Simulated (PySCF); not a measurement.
Working out the ionisation energy of As

As [Ar] 3d10 4s2 4p3 (4S) → As⁺ [Ar] 3d10 4s2 4p2 (3P). All numbers are calculated (PySCF 2.14, scalar relativity through the core potential, in aug-cc-pVTZ-PP with one added diffuse shell each of s, d, f type with ECP10MDF (7s5p5d3f, 68 functions)). Frozen: 3s2 3p6 3d10. Energies in hartree (1 hartree = 27.21139 eV):

```json
{"part": "UHF", "As (lower)": "-331.210180", "As⁺ (upper)": "-330.864183"}
{"part": "CCSD correlation", "As (lower)": "-0.086383", "As⁺ (upper)": "-0.069662"}
{"part": "(T)", "As (lower)": "-0.002969", "As⁺ (upper)": "-0.001667"}
```

**Question.** What does Hartree-Fock give?

**Answer.** (-330.864183) − (-331.210180) = 0.345997 hartree = 9.415 eV.

**Question.** What do CCSD and CCSD(T) give?

**Answer.** The CCSD correlation energies differ by 0.016721 hartree = 0.455 eV and the triples by 0.001302 hartree = 0.035 eV, so CCSD gives 9.870 eV and CCSD(T) 9.905 eV.

Measured between the centres of the two terms (NIST): 10.008 eV, so CCSD(T) (valence) is off by -0.103 eV.

What remains against the reference includes basis incompleteness, the frozen core and higher excitations.
